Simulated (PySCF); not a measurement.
Al2(mu-OH)2(Cl)4 (Al2Cl4H2O2), SMILES [Cl][Al]([Cl])[OH].[OH][Al]([Cl])[Cl] (of the two monomers; the molecule is their bridged dimer), neutral, multiplicity 1.

Geometry: B3LYP-D3(BJ)/def2-SVP. The geometry has at least one imaginary mode, so it is a saddle point at that level. The isomer is the one that the SMILES or the coordinates give; other isomers of the formula were not compared. The values are those of a single conformer.

Computed with PySCF with ωB97X/def2-TZVP.

Symmetry labels are those of the subgroup D2h that the program uses (full group D2h).

Q: List the valence orbital energies around the gap with their symmetry. (An estimate is asked for; the answer gives what the named calculation found.)

A: 
| orbital | symmetry | energy (eV) |
|---|---|---|
| HOMO−7 | Ag | -12.26 |
| HOMO−6 | B3u | -12.25 |
| HOMO−5 | B1u | -12.05 |
| HOMO−4 | B2g | -12.03 |
| HOMO−3 | Au | -11.84 |
| HOMO−2 | B1g | -11.72 |
| HOMO−1 | B3g | -11.54 |
| HOMO | B2u | -11.53 |
| LUMO | Ag | 1.10 |
| LUMO+1 | B3u | 1.69 |
| LUMO+2 | B1u | 2.71 |
| LUMO+3 | B2g | 3.11 |
